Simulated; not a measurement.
The gradient vanishes at this geometry of [SnH4]+.

```xyz
5

Sn     0.2949    -0.2940     0.0918
H     -1.2932     1.2902    -0.4019
H      0.0859    -1.0357    -1.3876
H     -0.5653    -0.8274     1.4176
H      1.4777     0.8669     0.2801
```
Charge +1, spin multiplicity 2.

Task: A frequency calculation with frozen-core MP2/def2-TZVP with def2 ECPs, unrestricted follows. What does it show?

Result: Minimum. Harmonic wavenumbers (cm⁻¹): 297, 298, 567, 702, 702, 704, 2107, 2146, 2146. Another start of this set ends 5.67 kcal/mol lower at this level (bonds 1 H–H, 1 H–Sn: a loose complex of SnH⁺, H₂ and an H atom; C1). At this point <S²> of the reference = 0.75. Spin–orbit coupling is left out, which matters for heavy atoms.
